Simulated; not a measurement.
Fe IV, configuration [Ne] 3s2 3p4 3d5 4f2 (not the ground configuration).

Method: scalar-relativistic Kohn-Sham, B86b exchange with PBE correlation, spin-polarised, spherical densities, finite nucleus; open shells are filled with parallel spins first; Fermi nuclear charge, rms radius 3.7377 fm; computed with a radial shooting solver on a logarithmic mesh with Libxc functionals.

Energy parts (eV):
part                      energy
total                 -34392.899
kinetic                34810.932
electron-nucleus      -80773.530
Hartree                13041.939
exchange-correlation   -1472.241

Orbitals (lengths in bohr, moments of r in powers of bohr; r(max) is where P^2 peaks):
| orbital | occ. | eigenvalue (eV) | r(max) |
|---|---|---|---|
| 1s up | 1 | -7078.571 | 0.03826 |
| 1s down | 1 | -7077.562 | 0.03826 |
| 2s up | 1 | -894.2646 | 0.2223 |
| 2s down | 1 | -890.2310 | 0.2220 |
| 2p up | 3 | -773.3759 | 0.1796 |
| 2p down | 3 | -769.7372 | 0.1795 |
| 3s up | 1 | -163.8504 | 0.6902 |
| 3s down | 1 | -152.4620 | 0.6925 |
| 3p up | 3 | -128.9700 | 0.6964 |
| 3p down | 1 | -117.8725 | 0.7001 |
| 3d up | 5 | -73.3792 | 0.6558 |
| 3d down | 0 | -62.9993 | 0.6642 |
| 4f up | 2 | -13.9176 | 3.245 |

The highest occupied level is 4f up at -13.918 eV. The configuration is held as typed, so some empty levels lie below it. Summed over all electrons, <r^2> = 39.14 bohr^2, which gives a Langevin (diamagnetic) susceptibility term of -31 x 10^-6 cm^3/mol.

Cost: the run behind this took 0.17 s of wall time on one thread (processor not recorded).
